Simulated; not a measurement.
The fermium ion Fm5+, configuration [Rn] 5f9 (the NIST ground configuration).

Calculated with a radial shooting solver on a logarithmic mesh with Libxc functionals: scalar-relativistic Kohn-Sham, PBE, spin-unpolarised, spherical densities, finite nucleus; Fermi nuclear charge, rms radius 5.89 fm (estimated from 0.836 A^(1/3) + 0.57 fm).

Energy parts (hartree):
| part | energy |
|---|---|
| total | -34687.2177 |
| kinetic | 42382.2107 |
| electron-nucleus | -89043.4163 |
| Hartree | 12521.7828 |
| exchange-correlation | -547.7949 |

Orbitals (lengths in bohr, moments of r in powers of bohr):
orbital,occ.,eigenvalue (hartree),<r^2>
1s,2,-5241.472,0.0002050
2s,2,-1014.915,0.003027
2p,6,-816.3934,0.002844
3s,2,-264.7890,0.01943
3p,6,-210.7097,0.02161
3d,10,-169.6584,0.01814
4s,2,-72.45007,0.08807
4p,6,-54.84275,0.1054
4d,10,-39.20110,0.1139
4f,14,-23.38663,0.1077
5s,2,-18.56042,0.3582
5p,6,-12.89952,0.4615
5d,10,-7.51731,0.6160
6s,2,-4.48382,1.619
6p,6,-3.04894,2.391
5f,9,-2.55518,1.160

The highest occupied level is 5f at -69.530 eV. Summed over all electrons, <r^2> = 41.49 bohr^2, which gives a Langevin (diamagnetic) susceptibility term of -32.9 x 10^-6 cm^3/mol.

Cost: the calculation behind this needed 0.13 s (wall time) on one thread (processor not recorded).
